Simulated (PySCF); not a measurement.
Harmonic spectrum computed at PBE0 in the def2-SVPD basis family (core potentials from Rb on, PySCF, no spin–orbit coupling):

| ω (cm⁻¹) | IR (km/mol, summed over degenerate members) | degeneracy |
| --- | --- | --- |
| 93 | 13.4 | 1 |
| 116 | 18.6 | 2 |
| 369 | 0.0 | 1 |
| 392 | 176 | 2 |

Q: Which molecule gave it? In each, all ligands are bound to the one heavy central atom.
A. SbS₃⁻ (singlet)
B. TaS₃⁻ (singlet)
C. TeS₃⁻ (doublet)
D. AtS₃⁻ (singlet)
E. BiS₃⁻ (singlet)

A: E. It has D3h symmetry with Bi–S 2.376 Å (×3).

Timing: 5 timed runs behind this (inputs of 4 atoms) needed 16 to 63 s of wall time each (median 34 s), on 2 to 4 threads of Arm Neoverse V2 (where recorded). Some hosts were shared with other jobs, which can slow a run.
